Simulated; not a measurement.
Reactions of CH6AlB, SMILES `C[BH][AlH2]`.

Calculated with an electronic-structure code (gas phase, PBE0-D4/def2-TZVP geometries, no zero-point term in ΔE). CCSD(T)/CBS is the MP2 limit (def2-TZVPP, def2-QZVPP) plus CCSD(T) − MP2 in def2-TZVPP, frozen cores. This one scheme is used for every species. Double bonds are as drawn, so ΔE can hold a change between cis and trans. DFT in def2-TZVPP. Each species was taken in one conformer, which may not be the lowest. Close contacts that the SMILES don't draw, and that count in the energies: Cl···B 2.18 Å in `[AlH2][BH]CCl`.

```csv
reaction,B2PLYP (kJ/mol),CCSD(T)/CBS(def2) (kJ/mol)
`C[BH][AlH2]` + `C[SiH2]N` → `CBN[SiH2]C` + `[AlH3]`,-173,-172
`C[BH][AlH2]` + CH₃NH₂ → `CBNC` + `[AlH3]`,-190,-185
`C[BH][AlH2]` + `OB([SiH3])Cl` → `COB([SiH3])Cl` + `[BH2][AlH2]`,94,95
`C[BH][AlH2]` + H₂ → `BC` + `[AlH3]`,-57,-50
`C[BH][AlH2]` + `CC(N)=S` → `CC(=S)[NH][AlH2]` + `BC`,-129,-128
`C[BH][AlH2]` + H₂O → `CBO` + `[AlH3]`,-188,-177
`C[BH][AlH2]` + `CCl` → `[AlH2][BH]CCl` + CH₄,-12,-15
`C[BH][AlH2]` + `NN` → `CNN` + `[BH2][AlH2]`,67,67
`C[BH][AlH2]` + `O/C=N/[SiH3]` → `[AlH2][O]/C=N\[SiH3]` + `BC`,-159,-154
`C[BH][AlH2]` + H–F → `F[BH][AlH2]` + CH₄,-145,-132
```

Largest T1 diagnostic: 0.017, for `CC(=S)[NH][AlH2]`.

Wall times of runs on species here (2 to 15 atoms): PBE0-D4/def2-TZVPP single point (24 runs), 0.05 to 5.5 s each; PBE0-D4/def2-TZVP vibrational analysis (21 runs), 0.15 s to 3.6 min each. They ran on 2 to 4 threads of various AMD EPYC, Arm Neoverse and Intel Xeon processors (where recorded). Some hosts were shared, and the program was a development build.
